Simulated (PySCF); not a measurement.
Caution: the highest occupied level lies above zero: the isolated polyanion is unbound against loss of an electron, or held by its Coulomb barrier alone, so the level follows the basis.

Delta-SCF ions had no search for a lower state. 

Cartesian coordinates (Å):
```xyz
12

B      0.6071     0.3102    -1.0237
B     -0.6071    -0.3103     1.0237
B     -0.1942     1.1895     0.2453
B      0.1942    -1.1895    -0.2453
B     -1.0519    -0.0406    -0.6361
B      1.0519     0.0406     0.6361
H      1.2128     0.6198    -2.0452
H     -1.2128    -0.6198     2.0452
H     -0.3881     2.3764     0.4901
H      0.3880    -2.3764    -0.4901
H     -2.1015    -0.0811    -1.2708
H      2.1015     0.0811     1.2708
```
Charge -2, spin multiplicity 1.

Predict the total energy, vertical detachment energy (Delta-SCF) and HOMO from ωB97X-D3(BJ)/def2-SVPD // PBE0-D3(BJ)/def2-SVPD (PySCF).


* **total energy**: -152.7242 Ha
* **vertical detachment energy (Delta-SCF)**: -1.37 eV
* **HOMO**: 0.92 eV
